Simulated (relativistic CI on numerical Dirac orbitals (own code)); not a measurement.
Energy levels of Es29+

These numbers are calculated, not measured: Dirac-Coulomb-Breit CI, orbitals from a KLI potential per configuration, model QED (radiative potential, 1s self-energy scaled to tabulated hydrogen-like ionisation energies), unscaled Slater integrals (own radial code, finite nucleus).

CI space (outside the closed core [Kr] 4d10 4f14): 5s²5p⁶5d², 5s²5p⁶5d5f, 5s²5p⁵5d³, 5s²5p⁶5d6s, 5s²5p⁶5d5g, 5s5p⁶5d³, 5s²5p⁵5d²5f, 5s²5p⁶5d6p, 5s²5p⁶5f6s, 5s²5p⁵5d²5g, 5s5p⁶5d²5f, 5s²5p⁶5f², 5s²5p⁵5f³, 5s²5p⁶6s², 5s²5p⁵5f6s². Double excitations out of closed p, d and f shells are left out; levels of such configurations are missing from the list, as are those of other unlisted configurations, and high levels can miss mixing partners. These lack a partner that the ground configuration has and come out too high: 5s²5p⁵5d²5g, 5s5p⁶5d²5f.

The lowest level is 5s²5p⁶5d² ³F2, with 73 % of that term; Hund's rules for 5s²5p⁶5d² give ³F with J = 2, in agreement.

```csv
No.,Configuration,Term,J,E (eV),%,Next component (%),Lifetime (s)
1,5s²5p⁶5d²,³F,2,0.000,73,23 ¹D,
2,5s²5p⁶5d²,³P,0,5.917,71,28 ¹S,2.58e-01
3,5s²5p⁶5d²,³F,3,17.360,99,1 5s²5p⁵5d²5f ³F,1.94e-05
4,5s²5p⁶5d²,³P,2,20.005,49,30 ¹D,3.92e-05
5,5s²5p⁶5d²,³P,1,20.912,99,1 5s²5p⁵5d²5f ³P,3.81e-05
6,5s²5p⁶5d²,¹G,4,20.997,69,30 ³F,4.28e-03
7,5s²5p⁶5d²,³F,4,36.918,69,30 ¹G,1.43e-05
8,5s²5p⁶5d²,¹D,2,38.934,47,47 ³P,1.34e-05
9,5s²5p⁶5d²,¹S,0,45.791,71,28 ³P,7.99e-06
10,5p⁵5d³(2D),³D°,2,122.618,27,21 ⁵F°,2.13e-10
11,5p⁵5d³(4F),⁵D°,1,123.936,30,20 ⁵F°,1.65e-10
12,5p⁵5d³(4F),⁵D°,0,125.043,54,41 ³P°,2.25e-09
13,5p⁵5d³(2D),³F°,3,126.214,25,17 ³G°,4.56e-10
14,5p⁵5d³(4F),⁵F°,3,137.037,36,27 ⁵D°,3.13e-10
15,5p⁵5d³(4P),⁵S°,2,138.625,31,21 ³P°,1.85e-10
16,5p⁵5d³(4F),⁵G°,4,138.912,31,27 ⁵F°,4.23e-10
17,5p⁵5d³(2G),³F°,2,140.377,40,36 ⁵D°,1.50e-10
18,5p⁵5d³(4F),⁵D°,1,140.929,40,36 ³D°,1.12e-10
19,5p⁵5d³(2F),³G°,5,141.497,30,29 ³H°,1.94e-10
20,5p⁵5d³(4F),³G°,3,141.831,44,27 ³F°,1.85e-10
21,5p⁵5d³(4P),³P°,0,141.855,41,34 ⁵D°,2.24e-10
22,5p⁵5d³(2G),³F°,4,141.956,31,17 ¹G°,2.75e-10
23,5p⁵5d³(2G),³H°,6,142.273,44,23 ³I°,1.19e-02
24,5p⁵5d³(4F),³G°,4,144.332,31,20 ³F°,6.31e-10
25,5p⁵5d³(4P),³D°,2,144.748,32,24 ¹D°,3.18e-10
26,5p⁵5d³(2P),³S°,1,144.779,34,27 ³P°,9.55e-11
27,5p⁵5d³(4F),³G°,3,144.994,25,20 ⁵D°,2.56e-10
28,5p⁵5d³(2G),³G°,5,147.379,32,29 ¹H°,6.94e-10
29,5p⁵5d³(2D),³F°,4,148.976,30,28 ⁵D°,7.52e-09
30,5p⁵5d³(2D),³P°,2,150.238,35,20 ³D°,1.20e-10
```

Energies count from the lowest computed level; ° marks odd parity; lifetimes are radiative, by E1, M1, E2, M2, E3 decay to levels of this space only. Percentages are summed over parent terms; the parents shown are those of the largest component, closed shells are left out there.

The mean weight of the leading LS term, summed over parents, in these 30 levels is 46 %, and that of the leading jj configuration (from the same eigenvectors) 96 %, so jj coupling describes them better and the LS labels are nominal.

At this charge energies of transitions that change n are usually good to better than 1 %, and those within a shell (Δn = 0) to a few per cent. Terms inside the open d or f shell come out 10 to 20 % too wide with unscaled integrals.

LS names give the leading component of a level, which can be under half, so a name can repeat, a term be missing and a line seem to break the LS rules.

Time and hardware: the run behind this took 1.6 s of wall time on one thread of Arm Neoverse V2. The host was shared, so the time is rough.
